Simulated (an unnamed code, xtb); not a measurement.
**Relative energy of two structures of CHFGeSi**

We compare a, a singlet given by its coordinates, with b, `F[SiH]=[C]=[Ge]`, a singlet. Both are isolated molecules in the gas phase, relaxed with B3LYP/6-31G*.

a (Å):

```yaml
atoms:
  - { symbol: C, position_ang: [0.1610, 1.0746, -0.5591] }
  - { symbol: F, position_ang: [-1.0080, -0.0980, 1.5554] }
  - { symbol: Ge, position_ang: [1.2978, 1.5119, -1.8877] }
  - { symbol: Si, position_ang: [0.3746, -0.3008, 0.7001] }
  - { symbol: H, position_ang: [-0.7714, 1.6381, -0.4240] }
```

Close contacts (Å): C1–Ge3 1.80, C1–Si4 1.88, F2–Si4 1.64, C1–H5 1.10.

b (Å):

```yaml
atoms:
  - { symbol: C, position_ang: [-1.1839, -1.9028, -0.2163] }
  - { symbol: F, position_ang: [-1.2762, -0.6368, 2.4223] }
  - { symbol: Ge, position_ang: [-1.8272, -2.7701, -1.6047] }
  - { symbol: Si, position_ang: [-0.5074, -1.0698, 1.0792] }
  - { symbol: H, position_ang: [0.8763, -0.5816, 1.2486] }
```

Quicker runs give these differences E(b) − E(a): GFN2-xTB −0.202 eV; HF/STO-3G +1.744 eV (at GFN2-xTB geometries); r2SCAN-D4/def2-SVP +0.182 eV (at GFN2-xTB geometries).

Task: Estimate which is lower in electronic energy at CCSD(T)/def2-TZVP, and by roughly how much.

Result: The CCSD(T)/def2-TZVP calculation puts structure a lower, by 0.209 eV.

The same difference at several levels:

```
             level      geometry  E(b) − E(a) (eV)  departure from the last row (eV)  job, with rough time for the two
          GFN2-xTB      GFN2-xTB              −0.202                            −0.411                      optimisation
         HF/STO-3G      GFN2-xTB              +1.744                            +1.535               single point, 1.1 s
r2SCAN-D4/def2-SVP      GFN2-xTB              +0.182                            −0.027               single point, 5.9 s
      B3LYP/6-31G*  B3LYP/6-31G*              +0.267                            +0.059                optimisation, 57 s
      HF/def2-TZVP  B3LYP/6-31G*              +0.336                            +0.127           part of the CCSD(T) run
     MP2/def2-TZVP  B3LYP/6-31G*              −0.001                            −0.210           part of the CCSD(T) run
 CCSD(T)/def2-TZVP  B3LYP/6-31G*              +0.209                                               single point, 3.2 min
```

GFN2-xTB puts the two in the other order. MP2/def2-TZVP finds them nearly level. The largest departure from CCSD(T)/def2-TZVP is that of HF/STO-3G, 1.535 eV.

With harmonic frequencies from B3LYP/6-31G* (ideal gas, rigid rotor, one conformer each, 200 K, 1 atm): the zero-point term adds −0.012 eV; ΔH is +0.195 and ΔG +0.197 eV.

The correlated steps freeze 16 core orbitals; the filled d shell of Ge is correlated, in a basis made for valence electrons. Programs: unnamed code, xtb 6.7.1; the last row on 1 thread of AMD EPYC 7R43 64-Core Processor (Zen 3) on a shared host.

Wall times with 5 atoms in the input: unnamed code (10 runs), 0.34 to 97 s each. They ran on one thread of AMD EPYC 7R43 (Zen 3). The times give a sense of scale. The machines were shared, and the unnamed code was a development build.
